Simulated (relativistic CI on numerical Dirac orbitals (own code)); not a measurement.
## Electric-dipole transitions in Mc LXVI

Computed by Dirac-Coulomb-Breit CI, orbitals from a KLI potential per configuration, a model potential for QED, unscaled Slater integrals (own radial code, finite nucleus).

CI space (outside the closed core [Ar] 3d10): 4s²4p⁶4d¹⁰4f⁴, 4s²4p⁶4d¹⁰4f³5s, 4s²4p⁵4d¹⁰4f⁵, 4s²4p⁶4d¹⁰4f²5s², 4s4p⁶4d¹⁰4f⁵, 4s²4p⁶4d¹⁰4f²5s5p, 4s²4p⁶4d¹⁰4f³5d, 4s²4p⁶4d⁹4f³5s², 4s²4p⁶4d¹⁰4f²5p², 4s²4p⁶4d¹⁰4f³6s. Levels of other configurations are missing.

```
λ vac (nm)                  Lower                       Upper   A (s⁻¹)        gf  Branching (%)
    1.3585  4s²4p⁶4d¹⁰4f⁴ ³H4 [1]  4s²4p⁶4d¹⁰4f³5s ³F°3 [177]  6.84e+04  1.32e-08            0.0
    1.3710  4s²4p⁶4d¹⁰4f⁴ ³F2 [2]  4s²4p⁶4d¹⁰4f³5s ³F°2 [176]  2.76e+05  3.89e-08            0.2
    1.3786  4s²4p⁶4d¹⁰4f⁴ ³H4 [1]  4s²4p⁶4d¹⁰4f³5s ³G°3 [175]  3.17e+05  6.32e-08            0.2
    1.3792  4s²4p⁶4d¹⁰4f⁴ ³H4 [1]  4s²4p⁶4d¹⁰4f³5s ³F°4 [174]  1.19e+05  3.04e-08            0.1
    1.3855  4s²4p⁶4d¹⁰4f⁴ ³H4 [1]  4s²4p⁶4d¹⁰4f³5s ³G°4 [173]  3.83e+04  9.92e-09            0.0
    1.4113  4s²4p⁶4d¹⁰4f⁴ ³F2 [2]  4s²4p⁶4d¹⁰4f³5s ³D°1 [167]  1.35e+05  1.21e-08            0.1
    1.4412  4s²4p⁶4d¹⁰4f⁴ ³P0 [3]  4s²4p⁶4d¹⁰4f³5s ³D°1 [167]  1.43e+05  1.33e-08            0.1
```

Terms are leading LS components. Brackets give the number of a level in order of energy, since labels repeat. The list gives strong lines, with weight on those to low levels, without lines whose two gauges differ by over a factor of 2.5, among the lowest 200 of 2929 levels, so that lines to higher ones, which can be the strongest, are missing. Levels whose partners in the same complex of configurations lie outside the list can be far off, and so can their lines. Rates are taken at the computed energies, electric ones in the length gauge.

At this charge energies of transitions that change n are usually good to better than 1 %, and those within a shell (Δn = 0) to a few per cent.

LS names give the leading component of a level, which can be under half, so a name can repeat, a term be missing and a line seem to break the LS rules.

Run time: the calculation behind this took 2.3 s on one thread (processor not recorded).
